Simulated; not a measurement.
Strength of the Si–C bond: C3H4Cl2Si → C2HCl2Si + CH3

Species: C3H4Cl2Si `C#C[Si](C)(Cl)Cl`, singlet; C2HCl2Si `C#C[Si](Cl)Cl`, doublet; CH3 (methyl radical) `[CH3]`, doublet. 

Shapes, held fixed at every level: PBE0-D4/def2-TZVP. Programs: an electronic-structure code. The zero-point and thermal change to 298 K, harmonic and unscaled (PBE0-D4/def2-TZVP), is -15.2 kJ/mol.

(1) Estimate ΔH(298 K) of this reaction.

Answers

(1) The highest level, CCSD(T)/CBS estimate, gives ΔH(298 K) = +398.5 kJ/mol; the levels span +282.0 to +398.5. The column of differences is taken from that level and isn't an error. Hartree–Fock misses the correlation of the pair that is broken and comes out low. No measured value is set beside it here. Spin contamination: C2HCl2Si (⟨S²⟩ up to 0.80). Open shells run unrestricted. The CBS estimate extrapolates MP2 from def2-TZVPP and def2-QZVPP and adds CCSD(T) − MP2 in the triple-zeta set, cores frozen. CCSD(T)/CBS estimate lies outside the range of all other levels here, so it shouldn't be taken on trust. Core time is wall time times threads, on shared x86 and Arm servers, and rough.

```csv
level,kind,ΔH(298 K) (kJ/mol),less CCSD(T)/CBS estimate,core time (sum over the molecules)
HF/def2-TZVPP,Hartree–Fock,+282.0,-116.5,–
PBE-D4/def2-TZVPP,GGA,+374.6,-23.9,24 s
r2SCAN-D4/def2-TZVPP,meta-GGA,+360.4,-38.1,48 s
PBE0-D4/def2-TZVPP,global hybrid,+379.4,-19.1,39 s
r2SCAN0-D4/def2-TZVPP,global hybrid,+363.3,-35.2,64 s
B2PLYP/def2-TZVPP,double hybrid,+375.1,-23.4,56 s
CCSD/def2-SVP,coupled cluster or CI,+373.0,-25.5,–
CCSD(T)/CBS estimate,coupled cluster or CI,+398.5,0.0,25 min
```

Timing: 24 of the runs behind this (inputs of 4 to 10 atoms) took 0.35 s to 3.5 min of wall time each (median 6 s), on 2 to 4 threads of Arm Neoverse V2 (where recorded). Among them: PBE-D4/def2-TZVPP single point (3 runs), 0.45 to 3.6 s each; CCSD(T)/def2-TZVPP single point (3 runs), 1.1 s to 3.5 min each. Each time covers all that its run computed. Some hosts were shared with other jobs. The program was a development build.
